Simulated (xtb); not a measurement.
xtb input:

```bash
xtb mol.xyz --gfn 2 --sp --chrg 0 --uhf 0
```
mol.xyz:
```
6

C      1.36656412    -0.18415937    -0.09598662
C      0.06593869    -0.00888596    -0.00463149
F     -0.83029842    -0.97785241     0.07898218
F     -0.54605565     1.16333108     0.01769207
H      2.01907743     0.67097753    -0.15970021
H      1.77309228    -1.18201362    -0.10665944
```

Task: Which total energy does the run end on?

Result: -14.73159 Eh (GFN2-xTB).
